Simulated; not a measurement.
Geometry optimisation, RKS PBE-D4/def2-SVP.

The input (input.yaml):

```yaml
crystal:
  periodic: [false, false, false]
  atoms:
    - { symbol: In, position_ang: [-0.104345, -0.643571, -0.583892] }
    - { symbol: C, position_ang: [-0.024619, -0.33098, 2.77779] }
    - { symbol: H, position_ang: [-0.975841, -0.204126, 3.326268] }
    - { symbol: H, position_ang: [0.802863, -0.501417, 3.490657] }
    - { symbol: H, position_ang: [0.188893, 0.595141, 2.203963] }
    - { symbol: Cl, position_ang: [1.92799, 0.388872, -1.191799] }
    - { symbol: Cl, position_ang: [-1.994461, 0.498367, -1.416369] }
    - { symbol: H, position_ang: [-0.191026, -2.070476, 0.433154] }
    - { symbol: H, position_ang: [-0.101655, -1.19911, 2.089828] }
basis:
  gaussian: { orbitals: def2-SVP }
hamiltonian:
  xc: pbe
  dispersion: d4
relax:
  f_tol: 0.03
  max_steps: 50
```

Command:

```bash
$ dft run input.yaml --threads 2 --pin off --max-ram 3072MiB --backend cpu --events-out ev --progress --plain --runs-dir out
```

Where does it end, and by what steps?

The forces met the threshold. The force dipped under the threshold on the way, but the program's further checks kept it going. After 21 steps the energy has fallen by 0.224 eV; H3 moved furthest, 1.15 Å.

```json
{"step": "0", "energy less start (eV)": "0.0000", "largest force component (eV/Å)": "0.590", "accepted": "yes"}
{"step": "1", "energy less start (eV)": "-0.0810", "largest force component (eV/Å)": "0.189", "accepted": "yes"}
{"step": "2", "energy less start (eV)": "-0.1169", "largest force component (eV/Å)": "0.137", "accepted": "yes"}
{"step": "3", "energy less start (eV)": "-0.1375", "largest force component (eV/Å)": "0.114", "accepted": "yes"}
{"step": "4", "energy less start (eV)": "-0.1488", "largest force component (eV/Å)": "0.219", "accepted": "yes"}
{"step": "5", "energy less start (eV)": "-0.1628", "largest force component (eV/Å)": "0.276", "accepted": "yes"}
{"step": "6", "energy less start (eV)": "-0.1764", "largest force component (eV/Å)": "0.303", "accepted": "yes"}
{"step": "7", "energy less start (eV)": "-0.1848", "largest force component (eV/Å)": "0.165", "accepted": "yes"}
{"step": "8", "energy less start (eV)": "-0.1918", "largest force component (eV/Å)": "0.302", "accepted": "yes"}
{"step": "9", "energy less start (eV)": "-0.1987", "largest force component (eV/Å)": "0.229", "accepted": "yes"}
{"step": "10", "energy less start (eV)": "-0.2062", "largest force component (eV/Å)": "0.065", "accepted": "yes"}
{"step": "11", "energy less start (eV)": "-0.2142", "largest force component (eV/Å)": "0.029", "accepted": "yes"}
{"step": "12", "energy less start (eV)": "-0.2063", "largest force component (eV/Å)": "0.530", "accepted": "no"}
{"step": "13", "energy less start (eV)": "-0.2175", "largest force component (eV/Å)": "0.066", "accepted": "yes"}
{"step": "14", "energy less start (eV)": "-0.2189", "largest force component (eV/Å)": "0.155", "accepted": "yes"}
{"step": "15", "energy less start (eV)": "-0.2206", "largest force component (eV/Å)": "0.095", "accepted": "yes"}
{"step": "16", "energy less start (eV)": "-0.2213", "largest force component (eV/Å)": "0.171", "accepted": "yes"}
{"step": "17", "energy less start (eV)": "-0.2229", "largest force component (eV/Å)": "0.098", "accepted": "yes"}
{"step": "18", "energy less start (eV)": "-0.2235", "largest force component (eV/Å)": "0.029", "accepted": "yes"}
{"step": "19", "energy less start (eV)": "-0.2239", "largest force component (eV/Å)": "0.018", "accepted": "yes"}
{"step": "20", "energy less start (eV)": "-0.2241", "largest force component (eV/Å)": "0.031", "accepted": "yes"}
{"step": "21", "energy less start (eV)": "-0.2241", "largest force component (eV/Å)": "0.014", "accepted": "yes"}
```

```xyz
9
Properties=species:S:1:pos:R:3
In -0.188 -0.703 -0.421
C 0.063 -0.313 2.615
H -0.887 0.103 2.224
H 0.139 -0.047 3.687
H 0.930 0.130 2.086
Cl 1.734 0.620 -0.809
Cl -2.177 0.576 -0.488
H -0.159 -2.415 -0.291
H 0.074 -1.418 2.527
```

Time of the run: 45 s on 2 threads of Arm Neoverse V1 (shared host), peak memory 0.15 GiB.
